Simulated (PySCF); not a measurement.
Calculated molecular-ion clusters (M+•, centroid m/z and relative intensity) of several compounds:

1. 132.0745 (100.0), 133.0779 (7.7)
2. 157.0634 (100.0), 158.0662 (10.9), 159.0688 (0.5)
3. 112.0267 (100.0), 113.0292 (5.2), 114.0311 (0.5)

Lines and terms under 0.3 % are left out. Candidates, as SMILES:
A. `[C@@H]1([C@@H](C2(CC2)CC1)F)F`
B. `Cn1nc(C#N)c2ccccc21`
C. `CC(=O)c1nnco1`

Task: Match clusters and compounds, and give each formula.

Result: 
1 = A, C7H10F2, monoisotopic mass of the neutral 132.0751 u; relative to that species, one 13C gives 7.6 % at +1.
2 = B, C9H7N3, monoisotopic mass of the neutral 157.0640 u; relative to that species, one 13C gives 9.7 % at +1 and one 15N gives 1.1 % at +1.
3 = C, C4H4N2O2, monoisotopic mass of the neutral 112.0273 u; relative to that species, one 13C gives 4.3 % at +1, one 15N gives 0.7 % at +1 and one 18O gives 0.4 % at +2.

Task: Weight all lines of cluster 2 by their intensities. What mean results?

Result: 157.172 u over all lines, faint ones too (the ion lacks one electron, 0.0005 u); standard atomic weights give 157.176 g/mol for C9H7N3.

Task: Give the exact less the nominal mass of each, in mDa.

Result: C7H10F2 +75.1, C9H7N3 +64.0, C4H4N2O2 +27.3 (neutral, monoisotopic).

Cost: 3 timed runs behind this (inputs of 12 to 19 atoms) took 19 to 74 s of wall time each, on one thread of Arm Neoverse N1 (where recorded). Some hosts were shared with other jobs, which can slow a run.
